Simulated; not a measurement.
All-electron atom: Ac II in [Rn] 7s2.

Calculated with a radial shooting solver on a logarithmic mesh with Libxc functionals: scalar-relativistic Kohn-Sham, exchange-only LDA, spin-polarised, spherical densities, finite nucleus; Fermi nuclear charge, rms radius 5.6697 fm.

Energy parts (eV):
total: -698486.96
kinetic: 809912.78
electron-nucleus: -1758340.54
Hartree: 261425.88
exchange: -11485.09

Orbitals (lengths in bohr, moments of r in powers of bohr; <r^-3> diverges for s and p1/2):
[
 {"orbital": "1s", "occ.": "2", "eigenvalue (eV)": "-106913.4", "<r^2>": "0.0002876", "<r^-3>": "-", "<r>": "0.01434"},
 {"orbital": "2s", "occ.": "2", "eigenvalue (eV)": "-19744.90", "<r^2>": "0.004316", "<r^-3>": "-", "<r>": "0.06025"},
 {"orbital": "2p", "occ.": "6", "eigenvalue (eV)": "-16599.41", "<r^2>": "0.003793", "<r^-3>": "41270", "<r>": "0.05564"},
 {"orbital": "3s", "occ.": "2", "eigenvalue (eV)": "-4927.537", "<r^2>": "0.02765", "<r^-3>": "-", "<r>": "0.1554"},
 {"orbital": "3p", "occ.": "6", "eigenvalue (eV)": "-4046.203", "<r^2>": "0.02928", "<r^-3>": "9878", "<r>": "0.1588"},
 {"orbital": "3d", "occ.": "10", "eigenvalue (eV)": "-3238.293", "<r^2>": "0.02432", "<r^-3>": "1131", "<r>": "0.1443"},
 {"orbital": "4s", "occ.": "2", "eigenvalue (eV)": "-1227.322", "<r^2>": "0.1289", "<r^-3>": "-", "<r>": "0.3381"},
 {"orbital": "4p", "occ.": "6", "eigenvalue (eV)": "-938.8481", "<r^2>": "0.1494", "<r^-3>": "2550", "<r>": "0.3628"},
 {"orbital": "4d", "occ.": "10", "eigenvalue (eV)": "-634.2645", "<r^2>": "0.1641", "<r^-3>": "263.8", "<r>": "0.3776"},
 {"orbital": "4f", "occ.": "14", "eigenvalue (eV)": "-306.3328", "<r^2>": "0.1689", "<r^-3>": "57.68", "<r>": "0.3789"},
 {"orbital": "5s", "occ.": "2", "eigenvalue (eV)": "-267.9910", "<r^2>": "0.5700", "<r^-3>": "-", "<r>": "0.7141"},
 {"orbital": "5p", "occ.": "6", "eigenvalue (eV)": "-180.6130", "<r^2>": "0.7272", "<r^-3>": "574.6", "<r>": "0.8048"},
 {"orbital": "5d", "occ.": "10", "eigenvalue (eV)": "-85.7424", "<r^2>": "1.052", "<r^-3>": "46.70", "<r>": "0.9618"},
 {"orbital": "6s", "occ.": "2", "eigenvalue (eV)": "-46.4497", "<r^2>": "2.845", "<r^-3>": "-", "<r>": "1.596"},
 {"orbital": "6p", "occ.": "6", "eigenvalue (eV)": "-25.8676", "<r^2>": "4.335", "<r^-3>": "90.69", "<r>": "1.963"},
 {"orbital": "7s", "occ.": "2", "eigenvalue (eV)": "-8.5237", "<r^2>": "17.68", "<r^-3>": "-", "<r>": "3.978"}
]

The highest occupied level is 7s at -8.524 eV. The density falls to 0.001 e/bohr^3 at r = 5.17 bohr.

Cost: the run behind this took 2.5 s of wall time on one thread (processor not recorded).
